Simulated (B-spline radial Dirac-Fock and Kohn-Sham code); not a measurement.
These are calculated numbers from a radial B-spline solver; the model is Dirac-Fock (average of configuration) total-energy differences with a finite nucleus, the Breit interaction including its frequency dependence, and self-energy and vacuum-polarisation corrections. Free neutral atoms.

Problem. Order these X-ray lines by photon energy, lowest first.
A. Er Lη
B. Cd Lβ2
C. Lr Mα1
D. Ce Lβ4
E. Sm Lℓ
F. Sm Lβ3

Solution. B (3529.9 eV), C (4220.8 eV), E (4987.6 eV), D (5278.9 eV), F (6320.0 eV), A (7040.9 eV).
